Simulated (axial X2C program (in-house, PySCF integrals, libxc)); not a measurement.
# Ω levels of MdSH⁺ from open-shell CI on f12 s1

Calculated with an in-house all-electron X2C program for linear molecules (integrals from PySCF): two-component X2C with atomic mean-field Coulomb and Gaunt terms, basis Md dyall-v3z, S dyall-v3z, H dyall-v3z (cores contracted in-house). Orbitals come from Hartree–Fock averaged over the configuration Md f12 s1; CI then distributes these electrons over the f, s shells of Md.

Md–S–H held linear, bonds 2.400 and 1.340 Å (the second held) (near the minimum of the configuration average).

Lowest levels of this model:

```csv
Ω,energy (cm⁻¹),g∥,configuration
1/2,0,1.28,100% f12 s1
3/2,101,3.81,100% f12 s1
5/2,270,6.26,100% f12 s1
7/2,453,8.67,100% f12 s1
9/2,626,11.14,100% f12 s1
11/2,869,13.62,100% f12 s1
1/2,1182,1.07,100% f12 s1
3/2,1318,3.22,100% f12 s1
13/2,1529,15.95,100% f12 s1
5/2,1530,5.43,100% f12 s1
7/2,1743,7.66,100% f12 s1
9/2,1964,9.86,100% f12 s1
11/2,2443,12.02,100% f12 s1
9/2,4938,11.20,100% f12 s1
7/2,5083,8.44,100% f12 s1
5/2,5159,6.05,100% f12 s1
3/2,5300,3.36,100% f12 s1
1/2,5466,1.04,100% f12 s1
7/2,5686,7.58,100% f12 s1
5/2,5834,5.32,100% f12 s1
3/2,5915,3.46,100% f12 s1
1/2,6098,1.25,100% f12 s1
9/2,16205,10.28,100% f12 s1
11/2,16765,12.28,100% f12 s1
```

g∥ is the magnitude of 2⟨Lz + ge Sz⟩ for the +Ω component.

Question: From Ω and g∥ of the lowest level, whose 2⟨Lz + ge Sz⟩ is positive, find ⟨Sz⟩ and ⟨Lz⟩ (ge = 2.0023).

Answer: Ω = ⟨Lz⟩ + ⟨Sz⟩ = 1/2 and ⟨Lz⟩ + ge⟨Sz⟩ = 0.640, so ⟨Sz⟩ = 0.14 and ⟨Lz⟩ = 0.36.

Occupations of the active spinors in the lowest level by ω, shell by shell in order of energy: -7/2: 0.99; -5/2: 1.00 0.78; -3/2: 0.99 0.41; -1/2: 0.98 0.85 0.44; 1/2: 0.98 0.61 0.56; 3/2: 0.99 0.51; 5/2: 1.00 0.92; 7/2: 1.00. The leading determinant has weight 0.33 among 67.

This point took 5.6 s on 1 thread of Arm Neoverse N1, on a shared host.

Dynamic correlation is missing, so gaps between terms are too wide and other configurations may lie lower; the lowest level listed is that of this model, not necessarily the ground state. At most 4 roots were kept for each Ω > 0 (twice that for Ω = 0) within 2.2 eV of the lowest, so higher up levels can be missing between those listed; levels with Ω > 0 are doubly degenerate and listed once, Ω = 0 levels singly. The molecule was held linear; bending was not examined. Hydrosulfides and their kin are strongly bent in nature, so this linear model does not describe the real molecule.
